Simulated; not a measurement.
Reactions of `BC(O)[SiH2]C`.

Program: an electronic-structure code. Geometries: PBE0-D4/def2-TZVP. ΔE: electronic, gas phase. CCSD(T)/CBS adds triple-zeta CCSD(T) − MP2 to the extrapolated MP2 energy (def2 sets, frozen cores). This one scheme is used for every species, atoms too. Open shells (•) are unrestricted, without spin–orbit coupling. Spin–orbit coupling would lower the free atoms: a little for B, C, O, Si. One conformer a species, not always the lowest. Close contacts that the SMILES don't draw, and that count in the energies: O···B 1.68 Å in `BCO`; O···B 1.70 Å in `BC(O)OBCl`.

Problem. Order these by ΔE at CCSD(T)/CBS, lowest first. (Estimate.)
A. `BC(O)[SiH2]C` → B• + 2 C• + 9 H• + O• + Si•
B. `BC(O)[SiH2]C` + `OBCl` → `BC(O)OBCl` + `C[SiH3]`
C. `BC(O)[SiH2]C` + H₂O → `C[SiH2]C(O)O` + BH₃
D. `BC(O)[SiH2]C` + `N[SiH](O)O` → `C[SiH2]N[SiH](O)O` + `BCO`
E. `BC(O)[SiH2]C` + `OC(F)F` → `C[SiH2]OC(F)F` + `BCO`
F. `BC(O)[SiH2]C` → `BCO` + `C[SiH]`

Solution. E (-20.0 kcal/mol), D (-13.5 kcal/mol), B (+17.8 kcal/mol), C (+19.9 kcal/mol), F (+56.7 kcal/mol), A (+1197.4 kcal/mol).

Largest T1 diagnostic: 0.014, for B•.

Wall-clock times of runs on species here: PBE0-D4/def2-TZVP vibrational analysis (9 runs), 0.8 s to 1.7 min each. They ran on 2 to 4 threads of AMD EPYC 7R13 or Arm Neoverse V2 (where recorded). Some shared hosts; development build.
